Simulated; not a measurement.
A set of 12 reactions (group exchange), with CCSD(T)/CBS values in kJ/mol:

```
                                                                             reaction     ΔE
                              `C[CH2][GaH][SeH]` + `CCl` → `Cl[CH2][GaH][SeH]` + `CC`    1.4
          `C[CH]([SiH3])[SnH3]` + `C=[CH][AlH2]` → `C=[C]([AlH2])[SnH3]` + `CC[SiH3]`   -2.3
                       `[SnH3][CH2][SnH3]` + `NCF` → `N[CH](F)[SnH3]` + `[CH3][SnH3]`   30.3
                                              `CC(N)=O` + `C=CSC` → `C=CSCC` + `NC=O`   15.3
                   `[SnH3][CH2][SnH3]` + `C=CNCF` → `FC[NH][SnH3]` + `C=C[CH2][SnH3]`  -14.0
     `CC[N]([GeH3])[SiH2]Cl` + `C=CCCCCCCCC` → `C=CCCCCCCCCCC` + `Cl[SiH2][NH][GeH3]`  -37.5
`C[O][W](=[NH])(=[NH])[Cl]` + `N[SiH2]N` → `C[SiH](N)N` + `[NH]=[W](=[NH])([OH])[Cl]`  -93.6
     `[OH][Ti]([SH])([Cl])[Cl]` + `COC(C)Cl` → `[OH][Ti]([Cl])([Cl])[Cl]` + `COC(C)S`  -48.3
                                      `C=CCCCCCCCC` + `CCCC` → `CCCCCCCCCCCC` + `C=C`    3.3
                                        `C=CC(=C)[TeH]` + `CF` → `FC[TeH]` + `C=CC=C`    9.7
               `CC[CH](F)[AlH2]` + `O/C=C/[SiH3]` → `O/C=[C](\[AlH2])[SiH3]` + `CCCF`  -63.7
                                `C[C]1=[N][AlH]1` + `C=O` → `O=C[C]1=[N][AlH]1` + CH₄  -24.0
```

Gas-phase electronic energies from the program, PBE0-D4/def2-TZVP geometries. CCSD(T)/CBS adds triple-zeta CCSD(T) − MP2 to the extrapolated MP2 energy (def2 sets, frozen cores). This one scheme is used for every species. Double bonds are as drawn, so ΔE can hold a change between cis and trans. Functionals use def2-TZVPP. B3LYP here is the variant with VWN-RPA as its local correlation; programs differ in this. def2 core potentials past Kr. For Ga, Ge, Se, Sn, Te, Ti, W outer-core shells are correlated without core-valence functions, which leaves a few kJ/mol of doubt a bond. Scalar relativity is left out up to krypton. Each species was taken in one conformer, which may not be the lowest.

Question: Give the mean, mean absolute and largest difference (level minus CCSD(T)/CBS, kJ/mol) for: PBE-D4, r2SCAN-D4, PBE0-D4, ωB97M-V, B2PLYP, PBE, B3LYP, HF/def2-TZVPP, SCS-MP2/def2-TZVPP, CCSD/def2-TZVPP, HF/def2-QZVPP, SCS-MP2/def2-QZVPP, MP2/CBS(def2), CCSD/CBS(def2). (Estimate.)

Answer: the program gave:
```tsv
level	mean	mean absolute	largest
PBE-D4	-0.2	4.1	-12.2
r2SCAN-D4	-1.5	3.6	-9.3
PBE0-D4	-0.1	2.8	6.9
ωB97M-V	-1.1	2.6	-7.1
B2PLYP	-0.2	3.3	7.0
PBE	-0.5	5.4	-14.0
B3LYP	-0.6	6.0	-16.1
HF/def2-TZVPP	-0.7	7.2	15.6
SCS-MP2/def2-TZVPP	0.8	2.5	7.4
CCSD/def2-TZVPP	-0.2	1.5	4.4
HF/def2-QZVPP	-0.7	7.4	16.1
SCS-MP2/def2-QZVPP	0.7	2.1	4.7
MP2/CBS(def2)	0.6	2.7	9.0
CCSD/CBS(def2)	-0.3	1.2	-3.0
```

The largest T1 diagnostic in the set is 0.026, for `[OH][Ti]([SH])([Cl])[Cl]` (customary mark 0.02).

CCSD(T)/CBS is a level of theory with its own doubt, and the functionals carry their triple-zeta basis error, so these figures describe this set and don't rank the functionals.

Wall times of runs on species here (4 to 38 atoms): PBE-D4/def2-TZVPP single point (46 runs), 0.3 to 12 s each on 2 to 11 threads, plus one NVIDIA H100 GPU for 7 of the runs; r2SCAN-D4/def2-TZVPP single point (46 runs), 0.55 to 14 s each on 2 to 11 threads, plus one NVIDIA H100 GPU for 7 of the runs; wB97M-V/def2-TZVPP single point (46 runs), 0.9 to 26 s each on 2 to 11 threads, plus one NVIDIA H100 GPU for 7 of the runs; CCSD(T)/def2-QZVPP single point (7 runs), 4.8 s to 4.8 min each on 2 threads, plus one NVIDIA H100 GPU for 2 of the runs; PBE0-D4/def2-TZVP relaxation (46 runs), 0.85 s to 1.8 min each on 2 to 11 threads, plus one NVIDIA H100 GPU for 7 of the runs; PBE0-D4/def2-TZVP vibrational analysis (31 runs), 1.7 s to 13 min each on 2 to 4 threads, plus one NVIDIA H100 GPU for one of the runs. They ran on various AMD EPYC, Arm Neoverse and Intel Xeon processors (where recorded). Some hosts and some GPUs were shared, so the times are rough. The program was a development build.
